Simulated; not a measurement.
The input (input.yaml):

```yaml
crystal:
  periodic: [false, false, false]
  atoms:
    - { symbol: Si, position_ang: [-0.7287, -0.4337, 0.2765] }
    - { symbol: S, position_ang: [1.1906, 0.9238, 1.1874] }
    - { symbol: F, position_ang: [-0.5905, -1.9851, -0.0246] }
    - { symbol: F, position_ang: [-1.4455, -0.5172, 1.698] }
    - { symbol: F, position_ang: [-1.8298, 0.393, -0.5038] }
    - { symbol: H, position_ang: [1.3449, 0.5271, -0.5534] }
    - { symbol: O, position_ang: [0.5416, -0.0966, -1.3181] }
    - { symbol: H, position_ang: [0.5719, 2.0699, 0.9311] }
    - { symbol: H, position_ang: [0.9455, -0.8812, -1.6929] }
basis:
  gaussian: { orbitals: def2-SVP }
hamiltonian:
  xc: pbe0
  dispersion: d4
relax:
  f_tol: 0.15
  max_steps: 25
  restrain:
    - { distance: [0, 6], at: 3.07, k: 30.0 }
    - { distance: [5, 1], at: 2.66, k: 30.0 }
    - { distance: [0, 1], at: 2.16, k: 30.0 }
    - { distance: [5, 6], at: 0.97, k: 30.0 }
output:
  orbitals: {}
```

Launched with:

```bash
$ dft run input.yaml --threads 2 --pin off --max-ram 3072MiB --backend cpu --events-out ev --progress --plain --runs-dir out
```

Hardware: 2 threads of Arm Neoverse V1, with other jobs on the host.

Question: Roughly how long does this run take, and how much memory?

Answer: 50 s, with a peak of 0.24 GiB, for 17 ionic steps.
